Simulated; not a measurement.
## Isomers

Structures of C2H6BO (charge +1), closed shell, relaxed at PBE0-D4/def2-TZVP (vibrations not checked; lower isomers may exist, and structures with a doubtful reference or unclear bonds are left out). Basis: def2-TZVPP; cores frozen in the correlated methods. B3LYP uses VWN-RPA correlation.

Q: Rank them by CCSD(T) energy, lowest first, and give each one's height above the lowest. Links in brackets join atoms within 1.22 times the sum of their covalent radii (1.1 for two metals). (Judge from chemistry; the value comes from the calculation.)
A.
C₂H₆BO ([OH2][CH]1[BH][CH2]1), total charge +1
```
10
angstrom
C -0.5606 0.7719 -0.6340
C -0.3564 -0.3614 0.2939
B -0.1624 1.0505 0.8181
O 0.7360 -1.4259 0.0944
H -1.4123 0.8322 -1.3001
H 0.3414 1.2436 -1.0619
H 0.3063 1.8263 1.5691
H -1.2429 -0.9286 0.5516
H 0.9260 -1.6419 -0.8348
H 1.5513 -1.2731 0.5989
```
B.
C₂H₆BO ([BH2][C]([CH2])[OH2]), total charge +1
```
10
angstrom
B -0.6916 0.5510 -1.1886
C -0.0600 -0.1113 0.0407
C -0.1757 -1.3314 0.5363
O 0.7830 0.8181 0.8859
H -1.3719 -0.1252 -1.8836
H -0.4914 1.7082 -1.4028
H -0.7714 -2.0414 -0.0259
H 0.2786 -1.6731 1.4614
H 0.8198 1.7100 0.4938
H 1.6804 0.4952 1.0828
```
C.
C₂H₆BO ([CH2][CH][BH][OH2]), total charge +1
```
10
angstrom
C -0.7877 1.5625 -0.6240
C 0.0722 0.7744 0.0460
B -0.1068 -0.7042 -0.0734
O 0.8342 -1.5649 0.6598
H -1.5846 1.1438 -1.2309
H -0.7250 2.6455 -0.5891
H 0.8538 1.2437 0.6405
H -0.8978 -1.3477 -0.6729
H 0.7854 -2.5337 0.6341
H 1.5562 -1.2194 1.2100
```
D.
C₂H₆BO ([CH3][O]1[BH][CH2]1), total charge +1
```
10
angstrom
C -1.0343 1.5299 0.4810
O -0.0924 0.5913 -0.1509
B 1.2072 0.1178 -0.0453
C 0.1150 -0.9348 -0.0635
H -1.9495 1.4766 -0.1009
H -1.1808 1.2137 1.5118
H 2.2684 0.6091 0.0760
H -0.2617 -1.4046 -0.9657
H -0.2408 -1.3406 0.8819
H -0.5620 2.5071 0.4138
```

A: By the calculation: C (0.000 eV), D (1.587 eV), B (2.026 eV), A (2.683 eV). Heights count from the lowest.

Q: Do PBE-D4, r2SCAN-D4, PBE0-D4, B3LYP-D4, wB97M-V, HF, MP2 give the same order? (A judgement: the text doesn't fix the answer.)

A: Computed: All do.

T1 diagnostic: at most 0.014.

For scale, one of the runs: CCSD(T)/def2-TZVPP, 208 basis functions, launched by `dft run in.yaml --threads 2 --pin off --events-out ev --progress --plain --max-ram 4352MiB`. The run took 100 s on 2 CPU threads of an Intel Xeon (shared host), with 3 GiB of host memory at its peak.
